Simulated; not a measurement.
`C[O][Zr]([OH])([OH])[SH]` + `[OH][AlH][OH]` → `[CH3][Al]([OH])[OH]` + `[OH][Zr]([OH])([OH])[SH]`  (formal exchange of groups at a C–O bond)

Program: an electronic-structure code. Geometries: PBE0-D4/def2-TZVP. ΔE: electronic, gas phase. CCSD(T)/CBS is the MP2 limit (def2-TZVPP, def2-QZVPP) plus CCSD(T) − MP2 in def2-TZVPP, frozen cores. This one scheme is used for every species. Functionals use def2-TZVPP. def2 core potentials past Kr. For Zr outer-core shells are correlated without core-valence functions, which leaves a few kJ/mol of doubt a bond. Each species was taken in one conformer, which may not be the lowest.

CCSD(T)/CBS gives -91.9 kJ/mol.

(1) Another level gave -75.2 kJ/mol. Which?
A. HF/def2-TZVPP
B. LDA (SPW92)/def2-TZVPP
C. BLYP-D4/def2-TZVPP
D. r2SCANh/def2-TZVPP

Largest T1 diagnostic among the species: 0.017.

Answers

(1) A. HF/def2-TZVPP -75.2, r2SCANh -93.2, BLYP-D4 -82.3, LDA (SPW92) -88.4 kJ/mol.

In def2-TZVPP, CCSD(T) changes the Hartree–Fock value by −11.3 kJ/mol (the triples alone add +0.1 kJ/mol) and MP2 changes it by −16.7 kJ/mol. Leaving LDA and LC-ωPBE aside and taking each functional with its dispersion term where it has one, the values, not all of them listed here, spread over 11.6 kJ/mol, from r2SCAN0-D4 to B97M-V. At CCSD(T), def2-SVP lies +24.0 kJ/mol from the extrapolated value and def2-TZVPP +5.3 kJ/mol.

CCSD(T)/CBS has its own doubt, a few kJ/mol and more with outer-core shells, so smaller differences from it don't rank the levels.

Wall-clock times of runs on species here (6 to 12 atoms): BLYP-D4/def2-TZVPP single point (4 runs), 0.4 to 8 s each on 2 to 4 threads; PBE0-D4/def2-TZVP vibrational analysis (4 runs), 11 s to 3.4 min each on 2 to 4 threads, plus one NVIDIA H100 GPU for one of the runs. They ran on Arm Neoverse V1 or Intel Xeon 6975P-C (where recorded). Some hosts and some GPUs were shared, so the times are rough. The program was a development build.
